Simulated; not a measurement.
Gas-phase electronic energies from the program, PBE0-D4/def2-TZVP geometries. CBS: MP2 limit from def2 TZ/QZ plus the TZ coupled-cluster correction, frozen cores. DFT in def2-TZVPP. For Se outer-core shells are correlated without core-valence functions, which leaves a few kJ/mol of doubt a bond. Scalar relativity is left out up to krypton. Each species was taken in one conformer, which may not be the lowest.

Reaction (redistribution): `[CH3][AlH][Se]C` + `O=C([SiH3])S` → `[CH3][AlH][C](=O)S` + `C[Se][SiH3]`

```csv
level,ΔE (kJ/mol)
PBE0-D4,53.6
CCSD(T)/def2-TZVPP,54.5
HF/CBS(def2),55.5
CCSD/CBS(def2),52.2
```

Q: What does CCSD(T)/CBS give? (Best estimate.)

A: the program gave: +52.0 kJ/mol. The listed levels differ from it by 1.6, 2.5, 3.5, 0.2 kJ/mol.

Largest T1 diagnostic among the species: 0.017.

CCSD(T)/CBS has its own doubt, a few kJ/mol and more with outer-core shells, so smaller differences from it don't rank the levels.

Wall-clock times of runs on species here: PBE0-D4/def2-TZVP vibrational analysis (3 runs), 2 to 4 min each. They ran on 2 to 4 threads of Arm Neoverse V1 (where recorded). Some shared hosts; development build.
